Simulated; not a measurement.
Input (B3LYP-D3(BJ)/def2-TZVP):

Input:
```yaml
crystal:
  periodic: [false, false, false]
  atoms:
    - {symbol: Sn, position_ang: [-0.82566002, -0.63558386, -0.72752980]}
    - {symbol: Br, position_ang: [0.81386796, 0.62086966, 0.72393113]}
basis:
  gaussian:
    orbitals: def2-TZVP
hamiltonian:
  xc: b3lyp
  dispersion: d3bj
magnetization: {spin_polarized: true, initial_magnetization: 1}
relax: {f_tol: 0.002, max_steps: 150}
```

Output:

```
WARN dft: RAYON_NUM_THREADS=1 ignored (pool sized by the plan → 1); use --threads N
Functional definition: B3LYP
integrals: 0.04 GiB planned
867 factors; integrals over basis functions are off by at most 3.1e-4 eV
mean field: 0.62 GiB planned
mean field evaluation 1: about -75881.0164 eV, gradient 8.7e0 eV
mean field evaluation 2: about -75879.8256 eV, gradient 1.6e1 eV
mean field evaluation 4: about -75881.5736 eV, gradient 4.4e-1 eV
mean field evaluation 8: about -75881.5912 eV, gradient 2.1e-2 eV
mean field evaluation 16: about -75881.5019 eV, gradient 3.3e0 eV
mean field -75881.59119276 eV, -2788.5970419439 hartree, gradient 6.5e-5 eV, S^2 0.752394; 1 other end points of the search recorded, 0 dependent functions left out
the calculation of the forces begins
reference -75881.59138192 eV, -2788.5970488954 hartree; 29, 28 occupied and 69, 70 virtual orbitals, 867 factors
relax step   1: F+E_penalty+E_count = -75881.68677134 eV  Δ(F+E_penalty+E_count) = +0.000e0 eV  max|allowed force component| = 1.421e-1 eV/Å  Δτ_max = 0.0000 Å  (49 SCF iters, accepted)
these checks for a lower state are left out or cut short: starts, cluster_reference, orbital_swaps, neighbouring_geometries, increment
integrals: 0.04 GiB planned
867 factors; integrals over basis functions are off by at most 3.0e-4 eV
mean field: 0.62 GiB planned
mean field evaluation 32: about -75881.5932 eV, gradient 8.9e-6 eV
mean field -75881.59324540 eV, -2788.5971173771 hartree, gradient 9.2e-6 eV, S^2 0.752396; 0 other end points of the search recorded, 0 dependent functions left out
the calculation of the forces begins
reference -75881.59343470 eV, -2788.5971243339 hartree; 29, 28 occupied and 69, 70 virtual orbitals, 867 factors
relax step   2: F+E_penalty+E_count = -75881.68865504 eV  Δ(F+E_penalty+E_count) = -1.884e-3 eV  max|allowed force component| = 6.141e-2 eV/Å  Δτ_max = 0.0160 Å  (35 SCF iters, accepted)
these checks for a lower state are left out or cut short: starts, cluster_reference, orbital_swaps, neighbouring_geometries, increment
integrals: 0.04 GiB planned
867 factors; integrals over basis functions are off by at most 3.0e-4 eV
mean field: 0.62 GiB planned
mean field -75881.59367215 eV, -2788.5971330600 hartree, gradient 1.1e-5 eV, S^2 0.752395; 0 other end points of the search recorded, 0 dependent functions left out
the calculation of the forces begins
reference -75881.59386141 eV, -2788.5971400152 hartree; 29, 28 occupied and 69, 70 virtual orbitals, 867 factors
relax step   3: F+E_penalty+E_count = -75881.68913400 eV  Δ(F+E_penalty+E_count) = -4.790e-4 eV  max|allowed force component| = 2.645e-3 eV/Å  Δτ_max = 0.0048 Å  (37 SCF iters, accepted)
these checks for a lower state are left out or cut short: starts, cluster_reference, orbital_swaps, neighbouring_geometries, increment
integrals: 0.04 GiB planned
867 factors; integrals over basis functions are off by at most 3.0e-4 eV
mean field: 0.62 GiB planned
mean field -75881.59367075 eV, -2788.5971330086 hartree, gradient 2.9e-5 eV, S^2 0.752395; 0 other end points of the search recorded, 0 dependent functions left out
the calculation of the forces begins
reference -75881.59386001 eV, -2788.5971399638 hartree; 29, 28 occupied and 69, 70 virtual orbitals, 867 factors
relax step   4: F+E_penalty+E_count = -75881.68913487 eV  Δ(F+E_penalty+E_count) = -8.682e-7 eV  max|allowed force component| = 1.556e-5 eV/Å  Δτ_max = 0.0002 Å  (22 SCF iters, accepted)
integrals: 0.04 GiB planned
867 factors; integrals over basis functions are off by at most 3.0e-4 eV
mean field: 0.62 GiB planned
mean field evaluation 64: about -75881.5044 eV, gradient 3.3e0 eV
mean field -75881.59367075 eV, -2788.5971330086 hartree, gradient 2.9e-5 eV, S^2 0.752395; 2 other end points of the search recorded, 0 dependent functions left out
the calculation of the forces begins
reference -75881.59386001 eV, -2788.5971399638 hartree; 29, 28 occupied and 69, 70 virtual orbitals, 867 factors
Total energy: -75881.68932413 eV, -2788.6006482053 hartree
Atom 0 at    -0.832778    -0.641039    -0.733831 Å, force     0.000016     0.000012     0.000014 eV/Å
Atom 1 at     0.820986     0.626325     0.730233 Å, force    -0.000016    -0.000012    -0.000014 eV/Å
Dipole moment:    -0.363745    -0.278756    -0.322020 e Å
```
